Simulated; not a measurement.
Reactions of CH7NOSSi, SMILES `NCS[SiH2]O`.

Gas-phase electronic energies from the program, PBE0-D4/def2-TZVP geometries. CCSD(T)/CBS is the MP2 limit (def2-TZVPP, def2-QZVPP) plus CCSD(T) − MP2 in def2-TZVPP, frozen cores. This one scheme is used for every species, atoms too. For atomizations the MP2-based limit and the directly extrapolated one differ by several kJ/mol either way, and by 10 to 25 for some Ge, Se and Sn compounds, so smaller differences from it don't rank the levels. Functionals use def2-TZVPP. Open shells (•) are unrestricted, without spin–orbit coupling. Spin–orbit coupling would lower the free atoms: a little for C, O, S, Si. def2 core potentials past Kr. Bonds to Sn are less sure, by a few kJ/mol each and by 10 to 20 or more in all where they break to atoms, as the def2 sets lack core-valence functions. One conformer a species, not always the lowest.

| reaction | PBE-D4 (kJ/mol) | ωB97M-V (kJ/mol) | CCSD(T)/CBS(def2) (kJ/mol) |
| --- | --- | --- | --- |
| `NCS[SiH2]O` + `O[SiH2]O` → `O[SiH2]O[SiH2]O` + `NCS` | -27 | -49 | -49 |
| `NCS[SiH2]O` → `[CH2]N`• + `O[SiH2][S]`• | 294 | 296 | 302 |
| `NCS[SiH2]O` + `B[SiH](O)OC` → `CO[SiH](O)[SiH2]O` + `BSCN` | -43 | -35 | -35 |
| `NCS[SiH2]O` + H₂ → `CS[SiH2]O` + NH₃ | -77 | -87 | -88 |
| `NCS[SiH2]O` + `N=C[SiH3]` → `N=C[SiH2]O` + `NCS[SiH3]` | 15 | 10 | 10 |
| `NCS[SiH2]O` → `O[SiH]` + `NCS` | 266 | 257 | 265 |
| `NCS[SiH2]O` → C• + 7 H• + N• + O• + S• + Si• | 4285 | 4236 | 4224 |
| `NCS[SiH2]O` + `[SH][SnH2][Cl]` → `O[SiH2][SnH2][Cl]` + `NCSS` | 108 | 124 | 127 |
| `NCS[SiH2]O` → `CO[SiH](N)S` | -77 | -95 | -92 |
| `NCS[SiH2]O` + `OCOC[SiH3]` → `O[SiH2]OC[SiH3]` + `NCSCO` | -30 | -41 | -44 |

Largest T1 diagnostic: 0.016, for `[CH2]N`•.

Wall times of runs on species here (2 to 14 atoms): PBE-D4/def2-TZVPP single point (23 runs), 0.1 to 4.8 s each on 2 to 4 threads, plus one NVIDIA H100 GPU for one of the runs; PBE0-D4/def2-TZVP vibrational analysis (17 runs), 0.15 s to 3 min each on 2 to 4 threads. They ran on various AMD EPYC, Arm Neoverse and Intel Xeon processors (where recorded). Some hosts and some GPUs were shared with other jobs. The program was a development build.
